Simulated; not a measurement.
Zr III, 38 electrons, occupied as [Kr] 4d2. All-electron calculation, Dirac Kohn-Sham, OLYP, spin-unpolarised, spherical densities, finite nucleus; open shells fill j = l - 1/2 first; Fermi nuclear charge, rms radius 4.2694 fm. Program: a radial shooting solver on a logarithmic mesh with Libxc functionals.

Spin-orbit splittings of the eigenvalues, e(l+1/2) - e(l-1/2), with zeta = 2 splitting/(2l+1) and mean radii in bohr:

shell  occ.  splitting (eV)  zeta (eV)  <r> j=l-1/2  <r> j=l+1/2
2p        6           85.84      57.23       0.1387       0.1430
3p        6           13.70      9.131       0.4544       0.4648
3d       10           2.511      1.004       0.4493       0.4529
4p        6           1.779      1.186        1.340        1.369
4d        2          0.1575    0.06301        1.998        2.014
5p        0          0.1938     0.1292        3.889        3.948

Time and hardware: the calculation behind this took 0.17 s (wall time) on one thread (processor not recorded).
